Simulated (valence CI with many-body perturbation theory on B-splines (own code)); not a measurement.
## E1 line list for Mt78+

Computed by valence CI with perturbative core correlation (CI+MBPT): three valence electrons over a frozen Dirac-Fock core [Ar] 3d10, a basis of 11 s, 11 p, 9 d, 7 f, 5 g, 2 h, 1 i functions for each j, with the one-electron correlation potential Σ1 (screened to all orders), the two-electron term Σ2, the three-electron term Σ3, Breit, model QED; selected single and double excitations, second order for the rest (own B-spline code, finite nucleus).

The last digits are not significant, and no measured levels were compared; by estimate large intervals hold to a few tenths of a per cent, small ones and those within an open d or f shell to about a per cent.

Lines 1 to 50 of 281 in falling wavelength, among levels below 20198 × 10³ cm⁻¹, chosen from the strongest by gf and those to the six lowest levels. Wavelengths and rates use the calculated energies. Electric multipoles are in the length gauge, E1 and E2 with the static RPA response of the core. Weak lines are less certain than strong ones. Lines between different terms over intervals too small for the method are left out, as are lines whose strength nearly cancels. The highest levels of a list are the least certain.

Levels are named by their leading jj configuration (3d3/2^4 stands for four electrons in 3d with j = 3/2), which in mixed levels can hold well under half, so a name can repeat and another be missing. Letters in brackets count levels of one name in rising energy.

| λ vac (nm) | Upper | Lower | A (s⁻¹) | log gf | Branch % |
| --- | --- | --- | --- | --- | --- |
| 7.167 | (4p1/2 4p3/2 4d3/2) J=7/2 | (4s 4p3/2 4d3/2) J=5/2 [b] | 2.28e+10 | -0.85 | 0.1 |
| 7.025 | (4s 4p1/2 4p3/2) J=3/2 [a] | (4s^2 4p3/2) J=3/2 | 7.94e+09 | -1.63 | 2.7 |
| 7.023 | (4s 4p1/2 4d3/2) J=5/2 | (4s^2 4d3/2) J=3/2 | 4.04e+10 | -0.75 | 30.8 |
| 6.777 | (4p1/2 4p3/2 4d5/2) J=9/2 | (4s 4p3/2 4d5/2) J=7/2 [b] | 2.09e+10 | -0.84 | 0.2 |
| 6.619 | (4p1/2 4p3/2 4d5/2) J=7/2 [b] | (4s 4p3/2 4d5/2) J=5/2 [b] | 4.02e+10 | -0.68 | 0.3 |
| 6.601 | (4p1/2 4p3/2^2) J=5/2 | (4s 4p3/2^2) J=3/2 | 3.50e+10 | -0.86 | 0.1 |
| 6.601 | (4p1/2^2 4d3/2) J=3/2 | (4s 4p1/2 4d3/2) J=3/2 [b] | 3.73e+10 | -1.01 | 9.3 |
| 6.553 | (4s 4p1/2 4f5/2) J=7/2 | (4s^2 4f5/2) J=5/2 | 6.10e+10 | -0.50 | 4.5 |
| 6.495 | (4s 4p1/2 4d5/2) J=7/2 | (4s^2 4d5/2) J=5/2 | 5.57e+10 | -0.55 | 3.2 |
| 6.454 | (4s 4p1/2 4p3/2) J=5/2 | (4s^2 4p3/2) J=3/2 | 5.00e+10 | -0.73 | 98.6 |
| 6.440 | (4s 4p1/2 4f7/2) J=9/2 | (4s^2 4f7/2) J=7/2 | 7.54e+10 | -0.33 | 12.4 |
| 6.433 | (4p1/2^2 4d3/2) J=3/2 | (4s 4p1/2 4d3/2) J=1/2 | 3.52e+10 | -1.06 | 8.8 |
| 6.350 | (4p1/2 4p3/2 4d3/2) J=5/2 [a] | (4s 4p3/2 4d3/2) J=5/2 [a] | 3.61e+10 | -0.88 | 0.3 |
| 6.318 | (4p1/2 4p3/2 4d5/2) J=9/2 | (4s 4p3/2 4d5/2) J=7/2 [a] | 2.42e+10 | -0.84 | 0.2 |
| 6.306 | (4p1/2 4p3/2 4d3/2) J=5/2 [b] | (4s 4p3/2 4d3/2) J=5/2 [b] | 2.54e+10 | -1.04 | 0.1 |
| 6.305 | (4p1/2 4p3/2 4d3/2) J=5/2 [a] | (4s 4p3/2 4d3/2) J=3/2 [a] | 2.46e+10 | -1.06 | 0.2 |
| 6.303 | (4s 4p1/2 4f7/2) J=7/2 [b] | (4s^2 4f7/2) J=7/2 | 5.76e+10 | -0.56 | 8.1 |
| 6.297 | (4s 4p1/2 4f5/2) J=5/2 [b] | (4s^2 4f5/2) J=5/2 | 5.62e+10 | -0.70 | 4.0 |
| 6.273 | (4s 4p1/2 4f5/2) J=3/2 | (4s^2 4f5/2) J=5/2 | 7.04e+10 | -0.78 | 4.1 |
| 6.229 | (4s 4p1/2 4d3/2) J=1/2 | (4s^2 4d3/2) J=3/2 | 7.14e+10 | -1.08 | 0.2 |
| 6.228 | (4p1/2 4p3/2 4d5/2) J=3/2 [b] | (4s 4p3/2 4d5/2) J=3/2 [b] | 4.47e+10 | -0.98 | 0.3 |
| 6.220 | (4p1/2 4p3/2 4d5/2) J=1/2 | (4s 4p3/2 4d5/2) J=3/2 [b] | 7.26e+10 | -1.07 | 0.5 |
| 6.216 | (4s 4p1/2 4f7/2) J=5/2 | (4s^2 4f7/2) J=7/2 | 7.09e+10 | -0.61 | 7.7 |
| 6.191 | (4p1/2 4p3/2 4d3/2) J=7/2 | (4s 4p3/2 4d3/2) J=7/2 | 4.61e+10 | -0.67 | 0.2 |
| 6.176 | (4s 4p1/2 4d5/2) J=5/2 [b] | (4s^2 4d5/2) J=5/2 | 5.66e+10 | -0.71 | 3.0 |
| 6.172 | (4p1/2 4p3/2 4d3/2) J=3/2 [a] | (4s 4p3/2 4d3/2) J=3/2 [a] | 4.16e+10 | -1.02 | 0.2 |
| 6.162 | (4p1/2^2 4p3/2) J=3/2 | (4s 4p1/2 4p3/2) J=3/2 [b] | 5.35e+10 | -0.91 | 0.5 |
| 6.145 | (4p1/2 4p3/2 4d5/2) J=5/2 [a] | (4s 4p3/2 4d5/2) J=3/2 [a] | 5.05e+10 | -0.77 | 0.3 |
| 6.133 | (4s 4p1/2^2) J=1/2 | (4s^2 4p1/2) J=1/2 | 1.16e+11 | -0.88 | 100.0 |
| 6.101 | (4s 4p1/2 4d5/2) J=3/2 | (4s^2 4d5/2) J=5/2 | 7.33e+10 | -0.79 | 2.5 |
| 6.092 | (4p1/2^2 4d5/2) J=5/2 | (4s 4p1/2 4d5/2) J=3/2 | 5.61e+10 | -0.73 | 2.9 |
| 6.079 | (4s 4p1/2 4d3/2) J=3/2 [b] | (4s^2 4d3/2) J=3/2 | 5.03e+10 | -0.95 | 0.1 |
| 6.031 | (4p1/2 4p3/2 4d5/2) J=3/2 [b] | (4s 4p3/2 4d5/2) J=1/2 | 5.35e+10 | -0.93 | 0.3 |
| 6.022 | (4p1/2^2 4f5/2) J=5/2 | (4s 4p1/2 4f5/2) J=3/2 | 7.07e+10 | -0.64 | 3.9 |
| 6.020 | (4p1/2^2 4d5/2) J=5/2 | (4s 4p1/2 4d5/2) J=5/2 [b] | 7.07e+10 | -0.64 | 3.7 |
| 6.017 | (4p1/2 4p3/2 4d5/2) J=5/2 [b] | (4s 4p3/2 4d5/2) J=7/2 [b] | 3.92e+10 | -0.89 | 0.2 |
| 6.000 | (4p1/2^2 4f5/2) J=5/2 | (4s 4p1/2 4f5/2) J=5/2 [b] | 8.35e+10 | -0.57 | 4.6 |
| 5.992 | (4p1/2 4p3/2 4d5/2) J=7/2 [b] | (4s 4p3/2 4d5/2) J=7/2 [b] | 1.88e+10 | -1.09 | 0.1 |
| 5.990 | (4p1/2 4p3/2^2) J=1/2 | (4s 4p3/2^2) J=1/2 | 1.13e+11 | -0.92 | 0.4 |
| 5.967 | (4p1/2^2 4f7/2) J=7/2 | (4s 4p1/2 4f7/2) J=5/2 | 9.97e+10 | -0.37 | 11.3 |
| 5.889 | (4p1/2^2 4f7/2) J=7/2 | (4s 4p1/2 4f7/2) J=7/2 [b] | 9.73e+10 | -0.39 | 11.0 |
| 5.889 | (4p1/2 4p3/2 4d5/2) J=3/2 [a] | (4s 4p3/2 4d5/2) J=5/2 [a] | 1.02e+11 | -0.67 | 0.6 |
| 5.873 | (4s 4p1/2 4p3/2) J=3/2 [b] | (4s^2 4p3/2) J=3/2 | 7.66e+10 | -0.80 | 0.5 |
| 5.829 | (4p1/2 4p3/2 4d5/2) J=5/2 [a] | (4s 4p3/2 4d5/2) J=5/2 [a] | 5.97e+10 | -0.74 | 0.4 |
| 5.788 | (4s 4p1/2 4p3/2) J=1/2 | (4s^2 4p3/2) J=3/2 | 8.32e+10 | -1.08 | 0.3 |
| 5.785 | (4p1/2^2 4f5/2) J=5/2 | (4s 4p1/2 4f5/2) J=7/2 | 1.49e+11 | -0.35 | 8.3 |
| 5.774 | (4p1/2^2 4f7/2) J=7/2 | (4s 4p1/2 4f7/2) J=9/2 | 1.42e+11 | -0.25 | 16.1 |
| 5.760 | (4p1/2^2 4d3/2) J=3/2 | (4s 4p1/2 4d3/2) J=5/2 | 1.60e+11 | -0.50 | 40.0 |
| 5.745 | (4p1/2^2 4d5/2) J=5/2 | (4s 4p1/2 4d5/2) J=7/2 | 1.45e+11 | -0.37 | 7.6 |
| 5.675 | (4p1/2 4p3/2 4d5/2) J=7/2 [a] | (4s 4p3/2 4d5/2) J=9/2 | 1.16e+11 | -0.35 | 0.7 |

Timing: the calculation behind this took 2 min (wall time) on one thread of Arm Neoverse V1. The host was shared with other jobs.
